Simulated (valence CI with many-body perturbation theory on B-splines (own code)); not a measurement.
## Sensitivity of CI+MBPT for Nd53+

Calculated by configuration interaction combined with many-body perturbation theory (CI+MBPT): five valence electrons over a frozen Dirac-Fock core [He], radial functions for each j: 6 s, 6 p, 5 d, 3 f, 1 g, with the one-electron correlation potential Σ1, the two-electron term Σ2, the three-electron term Σ3, Breit, model QED; selected CI, second order for the rest, scaled by the run's own slope (own B-spline code, finite nucleus).

The last digits are not significant, and no measured levels were compared; by estimate large intervals hold to a few tenths of a per cent, small ones and those within an open d or f shell to about a per cent. Among the levels kept, up to 2500 cm⁻¹ of a level comes from second order outside the variational space, and about a tenth of that is noise between levels of different J, which matters for small intervals.

The reference run has the lowest level (2s^2 2p1/2^2 2p3/2) J=3/2 and an ionisation energy of 10555.6 eV. Its largest variational space holds 10000 state functions.

Levels are named by their leading jj configuration (3d3/2^4 stands for four electrons in 3d with j = 3/2), which in mixed levels can hold well under half, so a name can repeat and another be missing. Letters in brackets count levels of one name in rising energy.

Changed runs:
A. Breit term on → off; QED terms on → off
B. QED terms on → off
C. scale of Σ1 1 → 0; scale of Σ2 1 → 0; three-electron term on → off
D. correlating orbitals by l 3 3 3 2 1 → 2 2 1 1 0; natural orbitals for correlation on → off (bad on purpose)

Excitation energies of the reference run in cm⁻¹, and shifts in cm⁻¹:

| Level | Reference | A | B | C | D |
| --- | --- | --- | --- | --- | --- |
| (2s^2 2p1/2 2p3/2^2) J=3/2 | 4233240 | +55148 | -7646 | -746 | -1810 |
| (2s^2 2p1/2 2p3/2^2) J=5/2 | 4406340 | +97038 | -7653 | -788 | +4.1 |
| (2s^2 2p1/2 2p3/2^2) J=1/2 | 4705160 | +44989 | -7418 | -986 | +25 |
| (2s 2p1/2^2 2p3/2^2) J=5/2 | 6272750 | +85056 | +61375 | +3815 | +448 |
| (2s 2p1/2^2 2p3/2^2) J=1/2 | 6913970 | +43816 | +61514 | +4492 | +4564 |
| (2s 2p1/2^2 2p3/2^2) J=3/2 | 6926270 | +71773 | +61688 | +6211 | +5757 |
| (2s^2 2p3/2^3) J=3/2 | 8949320 | +116239 | -14283 | -1852 | -1464 |
| (2s 2p1/2 2p3/2^3) J=3/2 [a] | 10682200 | +118033 | +54016 | +2694 | -736 |
| (2s 2p1/2 2p3/2^3) J=5/2 | 10970300 | +159328 | +54088 | +3299 | +2322 |
| (2s 2p1/2 2p3/2^3) J=1/2 | 11329100 | +116991 | +54294 | +5274 | +3960 |
| (2s 2p1/2 2p3/2^3) J=3/2 [b] | 11413300 | +141361 | +54367 | +5225 | +5629 |
| (2p1/2^2 2p3/2^3) J=3/2 | 13665600 | +130309 | +122184 | +10840 | +12012 |
| Ionisation energy (eV) | 10555.6 | +8.2 | +0.7 | -0.21 | -1.1 |

Cost: 4 timed runs behind this took 10 to 15 s of wall time each, on one thread of Arm Neoverse V1. The hosts were shared, so the times are rough.
